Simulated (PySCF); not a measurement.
Isomers of [C7H14P]+ (charge +1), from PBE0-D3(BJ)/def2-SVP geometry optimisation, gas phase (PySCF). One conformer each, no zero-point energy, no frequencies.

Task: Which isomer lies lower at this level?
A. `[CH3:1][C:2]1=[CH:3][CH2:4][P+:5]([CH3:6])([CH3:7])[CH2:8]1` (charge +1) with C2–C3–C4–P5 15°, C3–C4–P5–C6 94°, C4–P5–C8–C2 20°, C1–C2–C8–P5 167°: A = 2955, B = 1166, C = 1121 MHz, dipole 3.04 D
B. `[CH2:1]=[CH:2][CH2:3][P@H+:4]([CH3:5])[C:6](=[CH2:7])[CH3:8]` (charge +1) with C1–C2–C3–P4 106°, C2–C3–P4–C5 -61°, C3–P4–C6–C7 -117°: A = 3113, B = 900.0, C = 876.4 MHz, dipole 1.33 D

Result: A. That is `CC1=CC[P+](C)(C)C1`, 40.4 kcal/mol below the other.

```tsv
SMILES	mapped SMILES	E (Eh)	relative (kcal/mol)	relative (kJ/mol)	dipole about centre of mass (D)
CC1=CC[P+](C)(C)C1	[CH3:1][C:2]1=[CH:3][CH2:4][P+:5]([CH3:6])([CH3:7])[CH2:8]1	-615.56672	0.0	0.0	3.04
C=CC[P@H+](C)C(=C)C	[CH2:1]=[CH:2][CH2:3][P@H+:4]([CH3:5])[C:6](=[CH2:7])[CH3:8]	-615.50236	40.4	169.0	1.33
```

Run times: of two timed runs behind this (PBE0-D3(BJ)/def2-SVP geometry optimisation; inputs of 22 atoms), the shorter took 76 s of wall time and the longer 2.5 min, on one thread of AMD EPYC 9R45. The hosts were shared with other jobs.
